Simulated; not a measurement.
Input (B3LYP-D3(BJ)/def2-TZVP):

Input:
```yaml
crystal:
  periodic: [false, false, false]
  atoms:
    - {symbol: B, position_ang: [-0.81529244, 0.05062749, 0.12459122]}
    - {symbol: N, position_ang: [0.70866285, -0.07591415, -0.00727392]}
    - {symbol: H, position_ang: [-1.43644041, -0.13852978, -0.96916970]}
    - {symbol: H, position_ang: [-1.31670471, 0.94637580, -0.62650059]}
    - {symbol: H, position_ang: [-1.41064413, -0.19461223, 1.10905927]}
    - {symbol: H, position_ang: [1.02090447, -1.06805327, 0.19048835]}
    - {symbol: H, position_ang: [1.19861233, 0.54212873, 0.69906683]}
    - {symbol: H, position_ang: [1.06009472, 0.19095240, -0.97498284]}
basis:
  gaussian:
    orbitals: def2-TZVP
hamiltonian:
  xc: b3lyp
  dispersion: d3bj
magnetization: {spin_polarized: true, initial_magnetization: 2}
phonons: {temperatures: {t_min: 298.15, t_max: 298.15, t_step: 100}}
```

Output:

```
WARN dft: RAYON_NUM_THREADS=1 ignored (pool sized by the plan → 1); use --threads N
Functional definition: B3LYP
integrals: 0.02 GiB planned
588 factors; their error is unknown
mean field: 0.28 GiB planned
mean field evaluation 1: about -2254.1590 eV, gradient 3.8e1 eV
mean field evaluation 2: about -2248.3871 eV, gradient 5.2e1 eV
mean field evaluation 4: about -2260.1405 eV, gradient 1.8e0 eV
mean field evaluation 8: about -2260.1595 eV, gradient 4.3e-2 eV
mean field evaluation 16: about -2260.1502 eV, gradient 3.3e-5 eV
mean field -2260.15018958 eV, -83.0589874824 hartree, gradient 3.3e-5 eV, S^2 2.002596; 0 other end points of the search recorded, 0 dependent functions left out
the calculation of the forces begins
reference -2260.15044509 eV, -83.0589968720 hartree; 10, 8 occupied and 88, 90 virtual orbitals, 588 factors
these checks for a lower state are left out or cut short: stability, starts, cluster_reference, orbital_swaps, neighbouring_geometries, increment
integrals: 0.02 GiB planned
588 factors; their error is unknown
mean field: 0.28 GiB planned
mean field -2260.15011987 eV, -83.0589849206 hartree, gradient 2.3e-6 eV, S^2 2.002599; 0 other end points of the search recorded, 0 dependent functions left out
the calculation of the forces begins
reference -2260.15037548 eV, -83.0589943141 hartree; 10, 8 occupied and 88, 90 virtual orbitals, 588 factors
these checks for a lower state are left out or cut short: stability, starts, cluster_reference, orbital_swaps, neighbouring_geometries, increment
integrals: 0.02 GiB planned
588 factors; their error is unknown
mean field: 0.28 GiB planned
mean field evaluation 32: about -2260.1500 eV, gradient 2.5e-6 eV
mean field -2260.14999969 eV, -83.0589805039 hartree, gradient 2.5e-6 eV, S^2 2.002593; 0 other end points of the search recorded, 0 dependent functions left out
the calculation of the forces begins
reference -2260.15025509 eV, -83.0589898898 hartree; 10, 8 occupied and 88, 90 virtual orbitals, 588 factors
these checks for a lower state are left out or cut short: stability, starts, cluster_reference, orbital_swaps, neighbouring_geometries, increment
integrals: 0.02 GiB planned
588 factors; their error is unknown
mean field: 0.28 GiB planned
mean field -2260.15008424 eV, -83.0589836111 hartree, gradient 3.0e-6 eV, S^2 2.002597; 0 other end points of the search recorded, 0 dependent functions left out
the calculation of the forces begins
reference -2260.15033969 eV, -83.0589929985 hartree; 10, 8 occupied and 88, 90 virtual orbitals, 588 factors
these checks for a lower state are left out or cut short: stability, starts, cluster_reference, orbital_swaps, neighbouring_geometries, increment
integrals: 0.02 GiB planned
588 factors; their error is unknown
mean field: 0.28 GiB planned
mean field -2260.15015940 eV, -83.0589863732 hartree, gradient 2.5e-6 eV, S^2 2.002596; 0 other end points of the search recorded, 0 dependent functions left out
the calculation of the forces begins
reference -2260.15041497 eV, -83.0589957651 hartree; 10, 8 occupied and 88, 90 virtual orbitals, 588 factors
these checks for a lower state are left out or cut short: stability, starts, cluster_reference, orbital_swaps, neighbouring_geometries, increment
integrals: 0.02 GiB planned
588 factors; their error is unknown
mean field: 0.28 GiB planned
mean field -2260.15006385 eV, -83.0589828618 hartree, gradient 2.3e-6 eV, S^2 2.002596; 0 other end points of the search recorded, 0 dependent functions left out
the calculation of the forces begins
reference -2260.15031934 eV, -83.0589922507 hartree; 10, 8 occupied and 88, 90 virtual orbitals, 588 factors
these checks for a lower state are left out or cut short: stability, starts, cluster_reference, orbital_swaps, neighbouring_geometries, increment
[...]
reference -2260.15037884 eV, -83.0589944373 hartree; 10, 8 occupied and 88, 90 virtual orbitals, 588 factors
these checks for a lower state are left out or cut short: stability, starts, cluster_reference, orbital_swaps, neighbouring_geometries, increment
integrals: 0.02 GiB planned
588 factors; their error is unknown
mean field: 0.28 GiB planned
mean field -2260.15012673 eV, -83.0589851726 hartree, gradient 1.6e-6 eV, S^2 2.002593; 0 other end points of the search recorded, 0 dependent functions left out
the calculation of the forces begins
reference -2260.15038216 eV, -83.0589945594 hartree; 10, 8 occupied and 88, 90 virtual orbitals, 588 factors
these checks for a lower state are left out or cut short: stability, starts, cluster_reference, orbital_swaps, neighbouring_geometries, increment
integrals: 0.02 GiB planned
588 factors; their error is unknown
mean field: 0.28 GiB planned
mean field -2260.15012839 eV, -83.0589852335 hartree, gradient 1.6e-6 eV, S^2 2.002600; 0 other end points of the search recorded, 0 dependent functions left out
the calculation of the forces begins
reference -2260.15038397 eV, -83.0589946259 hartree; 10, 8 occupied and 88, 90 virtual orbitals, 588 factors
these checks for a lower state are left out or cut short: stability, starts, cluster_reference, orbital_swaps, neighbouring_geometries, increment
integrals: 0.02 GiB planned
588 factors; their error is unknown
mean field: 0.28 GiB planned
mean field -2260.15016651 eV, -83.0589866344 hartree, gradient 2.4e-6 eV, S^2 2.002595; 0 other end points of the search recorded, 0 dependent functions left out
the calculation of the forces begins
reference -2260.15042201 eV, -83.0589960241 hartree; 10, 8 occupied and 88, 90 virtual orbitals, 588 factors
these checks for a lower state are left out or cut short: stability, starts, cluster_reference, orbital_swaps, neighbouring_geometries, increment
integrals: 0.02 GiB planned
588 factors; their error is unknown
mean field: 0.28 GiB planned
mean field evaluation 128: about -2260.1502 eV, gradient 3.5e-2 eV
mean field -2260.15018176 eV, -83.0589871947 hartree, gradient 2.6e-6 eV, S^2 2.002597; 0 other end points of the search recorded, 0 dependent functions left out
the calculation of the forces begins
reference -2260.15043726 eV, -83.0589965843 hartree; 10, 8 occupied and 88, 90 virtual orbitals, 588 factors
these checks for a lower state are left out or cut short: stability, starts, cluster_reference, orbital_swaps, neighbouring_geometries, increment
integrals: 0.02 GiB planned
588 factors; their error is unknown
mean field: 0.28 GiB planned
mean field -2260.15018519 eV, -83.0589873208 hartree, gradient 2.9e-6 eV, S^2 2.002597; 0 other end points of the search recorded, 0 dependent functions left out
the calculation of the forces begins
reference -2260.15044072 eV, -83.0589967113 hartree; 10, 8 occupied and 88, 90 virtual orbitals, 588 factors
these checks for a lower state are left out or cut short: stability, starts, cluster_reference, orbital_swaps, neighbouring_geometries, increment
integrals: 0.02 GiB planned
588 factors; their error is unknown
mean field: 0.28 GiB planned
mean field -2260.15015724 eV, -83.0589862937 hartree, gradient 1.2e-6 eV, S^2 2.002595; 0 other end points of the search recorded, 0 dependent functions left out
the calculation of the forces begins
reference -2260.15041272 eV, -83.0589956823 hartree; 10, 8 occupied and 88, 90 virtual orbitals, 588 factors
these checks for a lower state are left out or cut short: stability, starts, cluster_reference, orbital_swaps, neighbouring_geometries, increment
integrals: 0.02 GiB planned
588 factors; their error is unknown
mean field: 0.28 GiB planned
mean field -2260.15011934 eV, -83.0589849010 hartree, gradient 9.8e-7 eV, S^2 2.002593; 0 other end points of the search recorded, 0 dependent functions left out
the calculation of the forces begins
reference -2260.15037477 eV, -83.0589942880 hartree; 10, 8 occupied and 88, 90 virtual orbitals, 588 factors
these checks for a lower state are left out or cut short: stability, starts, cluster_reference, orbital_swaps, neighbouring_geometries, increment
integrals: 0.02 GiB planned
588 factors; their error is unknown
mean field: 0.28 GiB planned
mean field -2260.15013333 eV, -83.0589854150 hartree, gradient 9.1e-7 eV, S^2 2.002600; 0 other end points of the search recorded, 0 dependent functions left out
the calculation of the forces begins
reference -2260.15038890 eV, -83.0589948072 hartree; 10, 8 occupied and 88, 90 virtual orbitals, 588 factors
these checks for a lower state are left out or cut short: stability, starts, cluster_reference, orbital_swaps, neighbouring_geometries, increment
integrals: 0.02 GiB planned
588 factors; their error is unknown
mean field: 0.28 GiB planned
mean field evaluation 160: about -2260.1502 eV, gradient 1.5e-4 eV
mean field -2260.15017705 eV, -83.0589870219 hartree, gradient 2.1e-6 eV, S^2 2.002597; 0 other end points of the search recorded, 0 dependent functions left out
the calculation of the forces begins
reference -2260.15043255 eV, -83.0589964112 hartree; 10, 8 occupied and 88, 90 virtual orbitals, 588 factors
these checks for a lower state are left out or cut short: stability, starts, cluster_reference, orbital_swaps, neighbouring_geometries, increment
integrals: 0.02 GiB planned
588 factors; their error is unknown
mean field: 0.28 GiB planned
mean field -2260.15017509 eV, -83.0589869499 hartree, gradient 2.5e-6 eV, S^2 2.002595; 0 other end points of the search recorded, 0 dependent functions left out
the calculation of the forces begins
reference -2260.15043061 eV, -83.0589963398 hartree; 10, 8 occupied and 88, 90 virtual orbitals, 588 factors
these checks for a lower state are left out or cut short: stability, starts, cluster_reference, orbital_swaps, neighbouring_geometries, increment
integrals: 0.02 GiB planned
588 factors; their error is unknown
mean field: 0.28 GiB planned
mean field -2260.15013493 eV, -83.0589854739 hartree, gradient 1.1e-6 eV, S^2 2.002600; 0 other end points of the search recorded, 0 dependent functions left out
the calculation of the forces begins
reference -2260.15039044 eV, -83.0589948637 hartree; 10, 8 occupied and 88, 90 virtual orbitals, 588 factors
these checks for a lower state are left out or cut short: stability, starts, cluster_reference, orbital_swaps, neighbouring_geometries, increment
integrals: 0.02 GiB planned
588 factors; their error is unknown
mean field: 0.28 GiB planned
mean field -2260.15012928 eV, -83.0589852664 hartree, gradient 1.2e-6 eV, S^2 2.002592; 0 other end points of the search recorded, 0 dependent functions left out
the calculation of the forces begins
reference -2260.15038478 eV, -83.0589946558 hartree; 10, 8 occupied and 88, 90 virtual orbitals, 588 factors
these checks for a lower state are left out or cut short: stability, starts, cluster_reference, orbital_swaps, neighbouring_geometries, increment
integrals: 0.02 GiB planned
588 factors; their error is unknown
mean field: 0.28 GiB planned
mean field -2260.15018246 eV, -83.0589872207 hartree, gradient 2.2e-6 eV, S^2 2.002597; 0 other end points of the search recorded, 0 dependent functions left out
the calculation of the forces begins
reference -2260.15043796 eV, -83.0589966101 hartree; 10, 8 occupied and 88, 90 virtual orbitals, 588 factors
these checks for a lower state are left out or cut short: stability, starts, cluster_reference, orbital_swaps, neighbouring_geometries, increment
integrals: 0.02 GiB planned
588 factors; their error is unknown
mean field: 0.28 GiB planned
mean field evaluation 192: about -2260.1502 eV, gradient 1.6e-4 eV
mean field -2260.15016490 eV, -83.0589865753 hartree, gradient 1.7e-6 eV, S^2 2.002595; 0 other end points of the search recorded, 0 dependent functions left out
the calculation of the forces begins
reference -2260.15042041 eV, -83.0589959652 hartree; 10, 8 occupied and 88, 90 virtual orbitals, 588 factors
Total energy: -2260.30266696 eV, -83.0645909225 hartree
Atom 0 at    -0.815292     0.050627     0.124591 Å, force    -0.001166     0.000147    -0.000057 eV/Å
Atom 1 at     0.708663    -0.075914    -0.007274 Å, force     0.001509    -0.000212     0.000144 eV/Å
Atom 2 at    -1.436440    -0.138530    -0.969170 Å, force     0.000021    -0.000224    -0.000187 eV/Å
Atom 3 at    -1.316705     0.946376    -0.626501 Å, force     0.000077     0.000281    -0.000028 eV/Å
Atom 4 at    -1.410644    -0.194612     1.109059 Å, force     0.000200    -0.000055     0.000105 eV/Å
Atom 5 at     1.020904    -1.068053     0.190488 Å, force    -0.000074     0.000609    -0.000378 eV/Å
Atom 6 at     1.198612     0.542129     0.699067 Å, force    -0.000169    -0.000257    -0.000652 eV/Å
Atom 7 at     1.060095     0.190952    -0.974983 Å, force    -0.000398    -0.000289     0.001054 eV/Å
Dipole moment:    -0.277821     0.057179    -0.083955 e Å
Vibrations: 143.07 388.14 580.97 747.92 830.97 872.38 954.42 1015.60 1215.73 1256.40 1347.72 1368.88 2002.10 2185.84 2341.79 2491.21 2747.50 2777.68 cm⁻¹, zero-point energy 1.566436 eV
```
